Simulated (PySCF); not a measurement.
NMR parameters of Ag(CO)(CF3)

Ag(CO)(CF3), C2AgF3O, point group C3v.

Cartesian coordinates in Å; atom numbers follow the order of the lines, from 1:
```xyz
7

Ag   -0.0112    0.0102    0.6854
C    -0.0360    0.0852    2.7405
O    -0.0476    0.1273    3.8642
C     0.0176   -0.0468   -1.4214
F    -1.0970   -0.5921   -1.9612
F     1.0487   -0.7643   -1.9254
F     0.1255    1.1805   -1.9821
```

GIAO calculations in PySCF 2.14 on the PBE0-D3(BJ)/def2-SVP structure: isolated species, scalar relativity only through the core potential, equivalent atoms averaged; basis pcSseg-1 (def2-TZVP on Ag).

(1) Give the isotropic shieldings (ppm) with B3LYP, PBE0.

(2) And the chemical shifts, against references computed in the same way?

(3) Which part of the shielding of F5/F6/F7 depends on the functional?

Answers

(1) 
```json
{"atoms": "F5/F6/F7", "environment": "fluorine bonded to C", "B3LYP": "208.1", "PBE0": "214.8"}
{"atoms": "O3", "environment": "oxygen bonded to C", "B3LYP": "-59.6", "PBE0": "-60.2"}
{"atoms": "C2", "environment": "carbon bonded to Ag, O", "B3LYP": "5.9", "PBE0": "8.4"}
{"atoms": "C4", "environment": "carbon bonded to Ag, 3 F", "B3LYP": "30.4", "PBE0": "38.9"}
{"atoms": "HOMO–LUMO gap (eV)", "environment": "–", "B3LYP": "3.83", "PBE0": "4.24"}
```

(2) 
```csv
atoms,"nucleus, reference",B3LYP,PBE0
F5/F6/F7,"19F, CFCl3",-36.2,-37.6
O3,"17O, H2O",393.6,394.8
C2,"13C, TMS",173.3,176.0
C4,"13C, TMS",148.8,145.5
```

(3) Diamagnetic: B3LYP 473, PBE0 473 ppm; paramagnetic: B3LYP -265, PBE0 -258 ppm. The diamagnetic part, set mainly by inner electrons, hardly moves; the paramagnetic part goes with low-lying magnetically allowed excitations and carries the spread.

Ag is described by an effective core potential, so it has no shielding of its own here; spin–orbit effects on the atoms bonded to it, which can be large, are absent, and the values of these neighbours are rough. Unscaled 19F shifts against computed CFCl3 carry errors that often reach 10 to 50 ppm. Unscaled 17O shifts of doubly bonded oxygen tend to come out too high, by tens of ppm or more. Experimental scales use liquid or dissolved standards, which lie at an offset from isolated H2O (liquid H2O: subtract about 36 ppm).

Wall-clock times with 7 atoms in the input: PBE0/pcSseg-1 Ag:def2-TZVP NMR shielding, 11 s; B3LYP/pcSseg-1 Ag:def2-TZVP NMR shielding, 12 s. They ran on one thread (processor not recorded). This isn't a like-for-like benchmark.
